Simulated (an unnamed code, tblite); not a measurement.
Cost and result up the ladder for (ClGaNMe)3 ring (C3H9Cl3Ga3N3) (21 atoms). Total charge 0; singlet. Geometry: PBE-D4/def2-SVP.

| atom | x (Å) | y (Å) | z (Å) |
| --- | --- | --- | --- |
| Ga1 | 1.260 | -1.257 | -0.420 |
| Cl2 | 2.739 | -2.710 | -1.040 |
| N3 | 1.799 | 0.453 | 0.001 |
| C4 | 3.224 | 0.811 | 0.006 |
| Ga5 | 0.512 | 1.709 | 0.403 |
| Cl6 | 1.107 | 3.764 | 0.735 |
| N7 | -1.277 | 1.272 | 0.439 |
| C8 | -2.288 | 2.279 | 0.791 |
| Ga9 | -1.772 | -0.450 | 0.013 |
| Cl10 | -3.875 | -0.950 | -0.095 |
| N11 | -0.519 | -1.736 | -0.399 |
| C12 | -0.930 | -3.111 | -0.713 |
| H13 | 3.682 | 0.697 | 1.014 |
| H14 | 3.802 | 0.169 | -0.690 |
| H15 | 3.377 | 1.866 | -0.304 |
| H16 | -1.983 | 3.292 | 0.455 |
| H17 | -3.266 | 2.048 | 0.319 |
| H18 | -2.460 | 2.336 | 1.889 |
| H19 | -0.228 | -3.588 | -1.429 |
| H20 | -1.942 | -3.135 | -1.168 |
| H21 | -0.963 | -3.757 | 0.193 |

The unnamed code on 2 threads of AMD EPYC 7R13 on a shared host and a share (18 GiB) of an NVIDIA H100 80GB HBM3; xTB runs through tblite. Times are rough, summed over both states, and most runs start from the orbitals of an earlier one. r2SCAN0-D4/def2-TZVP serves as the yardstick here, not as an exact answer. The other state is a doublet.

The xTB rows come from tblite. Single mean-field runs in def2-TZVP are fitted with def2-universal-jkfit.

Run but left out: PBE-D4/def2-TZVP (charge +1 doublet: an occupied level 0.18 eV above an empty one).

Raw xTB energies of ions are shifted by several eV.

```tsv
level	functions	wall time
GFN2-xTB	87	-
GFN1-xTB	96	-
PBE0-D4/def2-TZVP	495	37 s
r2SCAN0-D4/def2-TZVP	495	46 s
```

Q: Estimate what each level gives for the vertical IE (eV).

A: 
```csv
level,vertical IE (eV),difference from r2SCAN0-D4/def2-TZVP (eV)
GFN2-xTB,12.66,3.98
GFN1-xTB,12.14,3.46
PBE0-D4/def2-TZVP,8.63,-0.05
r2SCAN0-D4/def2-TZVP,8.68,0.00
```
